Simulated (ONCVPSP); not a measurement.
## Building the ONCV potential for Nb (Z = 41) (PBE, fully relativistic).

```json
{
 "Element": "Nb (Z = 41)",
 "Generator": "ONCVPSP 4.0.1",
 "Type": "optimised norm-conserving Vanderbilt (ONCV)",
 "Functional": "PBE",
 "Relativity": "fully relativistic",
 "Frozen core": "[Ar] 3d10",
 "Valence charge": "13",
 "Reference configuration": "4s2 4p6 4d4.5 5s0.5",
 "Partial waves": "4s+5s: rc 1.85 bohr, ncon 4, nbas 7, qcut 6.5 1/bohr, 2 projectors; 4p: rc 1.20 bohr, ncon 4, nbas 8, qcut 6.4 1/bohr, 3 projectors, debl 3.5 Ha; 4d: rc 2.55 bohr, ncon 4, nbas 9, qcut 7.1 1/bohr, 3 projectors, debl 3.9 Ha",
 "Local potential": "polynomial inside 0.90 bohr (lpopt 4, dvloc0 0 Ha)",
 "Core correction": "none"
}
```

Open shells are filled in proportion to 2j + 1.

All-electron outer shells of the reference configuration (PBE, scalar-relativistic, ld1.x):

| shell | level (eV) | outermost node (bohr) | outermost maximum (bohr) |
| --- | --- | --- | --- |
| 3d | -195.25 | – | 0.33 |
| 4s | -57.41 | 0.53 | 1.04 |
| 4p | -33.59 | 0.54 | 1.12 |
| 5s | -3.70 | 1.41 | 3.12 |
| 4d | -2.41 | 0.55 | 1.51 |

**Question.** Estimate the cutoffs (Ha) at which the residual kinetic energy of the hardest occupied pseudo-wave falls to 1 and 0.1 mHa per electron.

**Answer.** 68 Ha and 135 Ha.

**Question.** Does the potential have ghost states?

**Answer.** Ghosts flagged at negative energy: p3/2 at -76646.0 eV; GHOST(+) flagged for s at 117.6 eV, d5/2 at 261.3 eV, d3/2 at 282.2 eV. A true bound ghost makes a file unfit for plane-wave use.

**Question.** Which valence shell sets the plane-wave cutoff?

**Answer.** 4p: 68 Ha for 1 mHa per electron, against 15 Ha for 4s.

Its largest configuration-test error is +7.0 meV (4s2 4p6 4d3 5s0). 1 of 4 tests not solved or not reliable.

Timing: the ONCVPSP run behind this needed 9.5 s (wall time) on one thread (processor not recorded).
